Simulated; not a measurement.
All-electron atom: Lr2+ in [Rn] 5f14 6d0.5 7s0.5 (fractional occupations, a model configuration).

Calculated with a radial shooting solver on a logarithmic mesh with Libxc functionals: scalar-relativistic Kohn-Sham, r2SCAN, spin-polarised, spherical densities, finite nucleus; open shells are filled with parallel spins first (spin-orbit coupling, left out, can overturn this in heavy ions); meta-GGA in the generalised Kohn-Sham scheme; Fermi nuclear charge, rms radius 5.95 fm (estimated from 0.836 A^(1/3) + 0.57 fm).

Energy parts (eV):
| part | energy |
|---|---|
| total | -1020314.01 |
| kinetic | 1268437.62 |
| electron-nucleus | -2644672.92 |
| Hartree | 371749.33 |
| exchange-correlation | -15828.05 |

Orbitals (lengths in bohr, moments of r in powers of bohr; <r^-3> diverges for s and p1/2; r(max) is where P^2 peaks):
\begin{tabular}{lrrrrrr}
orbital & occ. & eigenvalue (eV) & r(max) & <r^-3> & <1/r> & <r> \\ \hline
1s up & 1 & -153923.8 & 0.006490 & - & 153.0 & 0.01142 \\
1s down & 1 & -153923.8 & 0.006490 & - & 153.0 & 0.01142 \\
2s up & 1 & -30171.09 & 0.04014 & - & 36.17 & 0.04789 \\
2s down & 1 & -30171.08 & 0.04014 & - & 36.17 & 0.04789 \\
2p up & 3 & -23897.07 & 0.03566 & 78170 & 27.99 & 0.04633 \\
2p down & 3 & -23897.05 & 0.03566 & 78170 & 27.99 & 0.04633 \\
3s down & 1 & -7910.991 & 0.1147 & - & 13.15 & 0.1240 \\
3s up & 1 & -7910.988 & 0.1147 & - & 13.15 & 0.1240 \\
3p down & 3 & -6207.962 & 0.1205 & 19880 & 10.91 & 0.1311 \\
3p up & 3 & -6207.958 & 0.1205 & 19880 & 10.91 & 0.1311 \\
3d up & 5 & -4980.340 & 0.09926 & 1955 & 9.950 & 0.1202 \\
3d down & 5 & -4980.337 & 0.09926 & 1955 & 9.950 & 0.1202 \\
4s up & 1 & -2162.854 & 0.2543 & - & 5.761 & 0.2657 \\
4s down & 1 & -2162.844 & 0.2543 & - & 5.761 & 0.2657 \\
4p up & 3 & -1608.105 & 0.2774 & 5549 & 4.896 & 0.2913 \\
4p down & 3 & -1608.094 & 0.2774 & 5549 & 4.896 & 0.2913 \\
4d up & 5 & -1137.851 & 0.2799 & 508.6 & 4.405 & 0.3010 \\
4d down & 5 & -1137.838 & 0.2799 & 508.6 & 4.405 & 0.3010 \\
4f up & 7 & -672.3271 & 0.2389 & 117.8 & 4.059 & 0.2898 \\
4f down & 7 & -672.3180 & 0.2389 & 117.8 & 4.059 & 0.2898 \\
5s up & 1 & -518.8008 & 0.5156 & - & 2.668 & 0.5372 \\
5s down & 1 & -518.7852 & 0.5156 & - & 2.668 & 0.5373 \\
5p up & 3 & -340.5634 & 0.5794 & 1447 & 2.251 & 0.6115 \\
5p down & 3 & -340.5570 & 0.5795 & 1447 & 2.251 & 0.6115 \\
5d up & 5 & -176.9005 & 0.6429 & 113.1 & 1.900 & 0.7025 \\
5d down & 5 & -176.8938 & 0.6429 & 113.1 & 1.900 & 0.7025 \\
6s up & 1 & -87.8721 & 1.075 & - & 1.134 & 1.178 \\
6s down & 1 & -87.7886 & 1.075 & - & 1.135 & 1.176 \\
6p up & 3 & -46.4951 & 1.316 & 217.7 & 0.8618 & 1.499 \\
6p down & 3 & -46.1839 & 1.314 & 221.0 & 0.8675 & 1.489 \\
5f up & 7 & -27.7441 & 0.7610 & 14.79 & 1.349 & 0.9871 \\
5f down & 7 & -27.6467 & 0.7607 & 14.88 & 1.354 & 0.9819 \\
7s up & 0.5 & -17.9910 & 2.704 & - & 0.4154 & 3.017 \\
7s down & 0 & -16.3161 & 2.692 & - & 0.4170 & 3.022 \\
6d up & 0.5 & -15.1243 & 1.938 & 6.926 & 0.5178 & 2.442 \\
6d down & 0 & -14.0089 & 1.887 & 7.471 & 0.5307 & 2.395 \\
\end{tabular}

The highest occupied level is 6d up at -15.124 eV. The configuration is held as typed, so some empty levels lie below it. Summed over all electrons, <r^2> = 55.44 bohr^2, which gives a Langevin (diamagnetic) susceptibility term of -43.9 x 10^-6 cm^3/mol. The electron density at the nucleus is 1.781e+07 e/bohr^3 (large components only).

Run time: the calculation behind this took 0.4 s of wall time on one thread (processor not recorded).
